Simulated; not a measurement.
`F[CH]([SiH3])[GaH2]` + `CCN` → `CC[NH][GaH2]` + `FC[SiH3]`  (ligand exchange at a Ga–C bond)

Isolated molecules relaxed with PBE0-D4/def2-TZVP; ΔE leaves out vibrations. CCSD(T)/CBS adds triple-zeta CCSD(T) − MP2 to the extrapolated MP2 energy (def2 sets, frozen cores). DFT in def2-TZVPP. B3LYP here is the variant with VWN-RPA as its local correlation; programs differ in this. For Ga outer-core shells are correlated without core-valence functions, which leaves a few kJ/mol of doubt a bond. Scalar relativity is left out up to krypton. One conformer a species, not always the lowest.

| level | ΔE (kcal/mol) | difference from CCSD(T)/CBS |
| --- | --- | --- |
| LDA (SPW92) | -17.7 | 0.1 |
| B3LYP-D4 | -17.6 | 0.2 |
| CAM-B3LYP-D4 | -18.2 | -0.4 |
| ωB97M-V | -16.6 | 1.2 |
| B2PLYP | -18.6 | -0.8 |
| PBE | -16.4 | 1.4 |
| BLYP | -17.7 | 0.1 |
| PBE0 | -16.5 | 1.3 |
| B3LYP | -17.8 | 0.0 |
| BHLYP | -18.2 | -0.4 |
| CAM-B3LYP | -18.3 | -0.5 |
| CCSD/def2-SVP | -20.4 | -2.6 |
| CCSD(T)/def2-SVP | -20.6 | -2.8 |
| CCSD(T)/def2-TZVPP | -18.4 | -0.6 |
| MP2/CBS(def2) | -18.5 | -0.7 |
| CCSD/CBS(def2) | -17.7 | 0.1 |
| CCSD(T)/CBS | -17.8 | 0 |

Largest T1 diagnostic among the species: 0.014.

At CCSD(T), def2-SVP lies −2.8 kcal/mol from the extrapolated value and def2-TZVPP −0.6 kcal/mol. Leaving LDA and LC-ωPBE aside and taking each functional with its dispersion term where it has one, the values, not all of them listed here, spread over 2.4 kcal/mol, from B2PLYP to revPBE-D4. LDA lies −1.3 kcal/mol from PBE without D4.

CCSD(T)/CBS has its own doubt, a few kJ/mol and more with outer-core shells, so smaller differences from it don't rank the levels.

Wall-clock times of runs on species here (8 to 12 atoms): revPBE-D4/def2-TZVPP single point (4 runs), 0.9 to 3.9 s each; LC-wPBE/def2-TZVPP single point (3 runs), 2 to 5.5 s each; B97M-V/def2-TZVPP single point (4 runs), 3.3 to 17 s each; PBE0-D4/def2-TZVP vibrational analysis (4 runs), 47 s to 5.7 min each. They ran on 2 to 4 threads of various Arm Neoverse and Intel Xeon processors (where recorded). Some hosts were shared, so the times are rough. The program was a development build.
